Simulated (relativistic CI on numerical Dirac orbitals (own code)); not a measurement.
# Electric-dipole lines of Hs6+

Calculated at this level of theory: Dirac-Coulomb-Breit CI, KLI orbitals optimised for each configuration, model QED (radiative potential, 1s self-energy scaled to tabulated hydrogen-like ionisation energies), unscaled Slater integrals (own radial code, finite nucleus).

CI space (outside the closed core [Xe] 4f14 5d10 6s2): 5f14.6p6.6d2, 5f14.6p6.6d.7s, 5f14.6p6.7s2, 5f14.6p6.6d.6f, 5f14.6p6.6d.7p, 5f14.6p6.7s.7p, 5f14.6p6.6f2, 5f14.6p5.6d3, 5f14.6p6.6d.6g, 5f14.6p6.6d.7d, 5f14.6p6.6d.8s, 5f14.6p6.6f.7s, 5f14.6p6.6d.8p, 5f14.6p6.7p2, 5f14.6p6.5g2, 5f13.6p6.6d3, 5f14.6p6.6d.7f, 5f14.6p6.6d.5g, 5f14.6p6.6d.9s, 5f14.6p6.6d.9p, 5f14.6p5.6d2.6f, 5f14.6p6.6g2, 5f13.6p6.6d2.7s, 5f14.6p6.5g.7s, 5f14.6p6.6f.7p, 5f13.6p6.6d2.5g, 5f14.6p5.6d2.7s, 5f14.6p5.6d2.6g, 5f14.6p6.5g.6f, 5f13.6p6.6d2.7p, 5f14.6p6.6g.7s. Double excitations out of closed p, d and f shells are left out; levels of such configurations are missing from the list, as are those of other unlisted configurations, and high levels can miss mixing partners. These lack a partner that the ground configuration has and come out too high: 5f14.6p5.6d2.6f, 5f13.6p6.6d2.7s, 5f13.6p6.6d2.5g, 5f14.6p5.6d2.7s, 5f14.6p5.6d2.6g.

```tsv
λ vac (nm)	Lower	Upper	A (s⁻¹)	log gf	S velocity/length
22.922	5f14.6p6.6d2 3F_2 [1]	5f14.6p6.6d.7f 1D°_2 [391]	2.27e+10	-0.05	0.54
22.960	5f14.6p6.6d2 3F_2 [1]	5f14.6p6.6d.7f 1D°_2 [387]	9.42e+10	0.57	0.58
23.229	5f14.6p6.6d2 3F_2 [1]	5f14.6p6.6d.7f 3F°_2 [360]	2.25e+10	-0.04	0.61
23.836	5f14.6p6.6d2 3F_2 [1]	5f13.6p6.6d3 3D°_1 [312]	5.14e+10	0.12	0.57
23.933	5f14.6p6.6d2 3F_2 [1]	5f13.6p6.6d3 3D°_1 [306]	5.88e+10	0.18	0.58
24.235	5f14.6p6.6d2 3F_3 [3]	5f13.6p6.6d3 3G°_4 [364]	1.55e+10	0.09	0.65
34.378	5f14.6p6.6d2 3F_3 [3]	5f14.6p6.6d.6f 3G°_4 [43]	8.74e+09	0.14	1.16
34.632	5f14.6p6.6d2 3F_2 [1]	5f14.6p6.6d.6f 3G°_3 [32]	1.75e+10	0.34	1.16
34.856	5f14.6p6.6d2 3F_2 [1]	5f14.6p6.6d.6f 3F°_2 [31]	9.53e+09	-0.06	1.06
35.149	5f14.6p6.6d2 3F_4 [5]	5f14.6p6.6d.6f 3G°_5 [50]	1.81e+10	0.57	1.10
35.189	5f14.6p6.6d2 1D_2 [4]	5f14.6p6.6d.6f 3F°_3 [48]	1.21e+10	0.20	1.08
35.425	5f14.6p6.6d2 1G_4 [7]	5f14.6p6.6d.6f 1H°_5 [67]	3.17e+10	0.82	1.03
36.227	5f14.6p6.6d.7s 3D_3 [12]	5f14.6p6.6f.7s 3F°_4 [122]	1.20e+10	0.33	0.73
36.942	5f14.6p6.6d2 3F_3 [3]	5f14.6p6.6d.6f 3H°_4 [34]	1.10e+10	0.31	1.04
37.046	5f14.6p6.6d2 3P_2 [8]	5f14.6p6.6d.6f 1F°_3 [60]	1.80e+10	0.41	1.00
37.413	5f14.6p6.6d2 1G_4 [7]	5f14.6p6.6d.6f 3G°_5 [50]	6.72e+09	0.19	1.02
37.726	5f14.6p6.6d2 3F_4 [5]	5f14.6p6.6d.6f 3H°_5 [36]	7.44e+09	0.24	1.06
54.168	5f14.6p6.6d2 3F_3 [3]	5f14.6p6.6d.7p 3D°_2 [19]	5.46e+09	0.08	0.77
54.804	5f14.6p6.6d2 1G_4 [7]	5f14.6p6.6d.7p 3D°_3 [27]	1.03e+10	0.51	0.78
55.818	5f14.6p6.6d2 3F_4 [5]	5f14.6p6.6d.7p 3F°_3 [22]	6.57e+09	0.33	0.75
61.631	5f14.6p6.6d.7p 3F°_3 [18]	5f14.6p6.6d.7d 3F_4 [71]	8.37e+09	0.63	0.80
61.639	5f14.6p6.6d.7p 3F°_2 [14]	5f14.6p6.6d.7d 3G_3 [41]	1.08e+10	0.64	0.85
63.102	5f14.6p6.6d.7p 3F°_3 [18]	5f14.6p6.6d.7d 3F_3 [68]	6.72e+09	0.45	0.85
69.648	5f14.6p6.6d2 3F_2 [1]	5f14.6p6.6d.7p 3F°_2 [14]	2.78e+09	0.01	0.52
72.369	5f14.6p6.6d.7s 3D_3 [12]	5f14.6p6.6d.7p 3F°_4 [25]	5.97e+09	0.63	0.71
73.578	5f14.6p6.6d.7s 3D_2 [10]	5f14.6p6.6d.7p 3F°_3 [22]	4.85e+09	0.44	0.73
83.186	5f14.6p6.6d.6f 3H°_4 [30]	5f14.6p6.6d.5g 3I_5 [252]	4.06e+09	0.67	0.82
83.771	5f14.6p6.6d.6f 1G°_4 [42]	5f14.6p6.6d.5g 1H_5 [339]	7.40e+09	0.93	0.84
83.859	5f14.6p6.6d.6f 3H°_6 [44]	5f14.6p6.6d.5g 3I_7 [354]	9.38e+09	1.17	0.83
84.605	5f14.6p6.6d.6f 3H°_4 [30]	5f14.6p6.6d.5g 1H_5 [241]	4.18e+09	0.69	0.82
84.653	5f14.6p6.6d.6f 3F°_2 [31]	5f14.6p6.6d.5g 3G_3 [245]	6.50e+09	0.69	0.86
84.764	5f14.6p6.6d.6f 3G°_4 [43]	5f14.6p6.6d.5g 3H_5 [344]	5.72e+09	0.83	0.82
85.470	5f14.6p6.6d.6f 3H°_4 [34]	5f14.6p6.6d.5g 3I_5 [252]	4.78e+09	0.76	0.82
85.988	5f14.6p6.6d.6f 3G°_3 [32]	5f14.6p6.6d.5g 3H_4 [246]	6.25e+09	0.79	0.84
87.028	5f14.6p6.6d.6f 3G°_5 [50]	5f14.6p6.6d.5g 3H_6 [348]	6.30e+09	0.97	0.81
87.341	5f14.6p6.6d.6f 3H°_5 [36]	5f14.6p6.6d.5g 3I_6 [260]	7.69e+09	1.06	0.80
87.564	5f14.6p6.6d.7p 3F°_4 [25]	5f14.6p6.6d.8s 3D_3 [86]	4.62e+09	0.57	0.91
88.366	5f14.6p6.6d.6f 3F°_3 [35]	5f14.6p6.6d.5g 1G_4 [250]	4.75e+09	0.70	0.85
88.681	5f14.6p6.6d.7p 3D°_3 [27]	5f14.6p6.6d.7d 3F_4 [83]	5.57e+09	0.77	0.73
90.424	5f14.6p6.6d.7p 3D°_2 [19]	5f14.6p6.6d.7d 3F_3 [51]	5.65e+09	0.69	0.82
91.348	5f14.6p6.6d.7d 3G_3 [41]	5f14.6p6.6d.7f 3H°_4 [296]	4.99e+09	0.75	0.91
91.576	5f14.6p6.6d.7p 3F°_4 [25]	5f14.6p6.6d.7d 3G_5 [79]	6.51e+09	0.95	0.83
91.648	5f14.6p6.6d.7p 3F°_3 [22]	5f14.6p6.6d.7d 3G_4 [54]	5.99e+09	0.83	0.80
94.892	5f14.6p6.6d.7p 3D°_3 [27]	5f14.6p6.6d.7d 3D_3 [73]	3.96e+09	0.57	0.91
95.345	5f14.6p6.6d.6f 1H°_5 [67]	5f14.6p6.6d.5g 1I_6 [374]	5.63e+09	1.00	0.75
```

Terms are leading LS components. Brackets give the number of a level in order of energy, since labels repeat. The list gives strong lines, with weight on those to low levels, among the lowest 400 of 3396 levels, so that lines to higher ones, which can be the strongest, are missing. Levels whose partners in the same complex of configurations lie outside the list can be far off, and so can their lines. Rates are taken at the computed energies, electric ones in the length gauge. A velocity-to-length ratio far from 1 marks an uncertain rate.

At this charge configurations can still be misplaced by up to about 7 % of their energy. Terms inside the open d or f shell come out 10 to 20 % too wide with unscaled integrals. Levels and lines within the n = 5 or 6 shells can be off by up to 10 % or somewhat more, and those that change n by about 2 %, since core polarisation is missing.

From the table, what is the radiative lifetime of 5f14.6p6.6d.6f 3G°_5?

The listed rates from this level add up to about 2.48e+10 s⁻¹, 100 % of its decay; with all channels τ = 4.04e-11 s.

LS names give the leading component of a level, which can be under half, so a name can repeat, a term be missing and a line seem to break the LS rules.

Run time: the calculation behind this took 8.1 s of wall time on one thread of Arm Neoverse V1. The host was shared, so the time is rough.
